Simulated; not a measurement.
Kinetic energies: the exact non-interacting value of the Kohn-Sham orbitals and orbital-free approximations, as 100 (|E| - |E exact|)/|E exact|, negative where the magnitude is too small. Species: Sn40+ [Ne]; Cm+ [Rn] 5f7 7s2; Cn [Rn] 5f14 6d10 7s2. Method: non-relativistic Kohn-Sham, LDA (Slater exchange, Perdew-Wang correlation), spin-polarised, spherical densities, point nucleus; computed with a radial shooting solver on a logarithmic mesh with Libxc functionals. Every spin shell is full or empty, so the densities are truly spherical. Functionals are evaluated on that one density, not self-consistently.

functional         Sn40+      Cm+       Cn
exact (hartree)  4570.66  28378.9  40921.3
Thomas-Fermi       -6.03    -4.34    -4.13
von Weizsacker    -44.15   -66.73   -68.42
TF + vW           +49.82   +28.93   +27.45
TF + vW/9          +0.18    -0.64    -0.62
LC94               +0.82    +0.04    +0.04
APBEK              +0.88    +0.06    +0.05
Perdew 92          +0.19    -0.63    -0.62
Thakkar            +0.46    -0.82    -0.87
PG1               +23.52   +11.56   +10.89
Ernzerhof          +0.98    -0.45    -0.45

Timing: 3 timed runs behind this needed 0.13 to 0.52 s of wall time each, on one thread (processor not recorded).
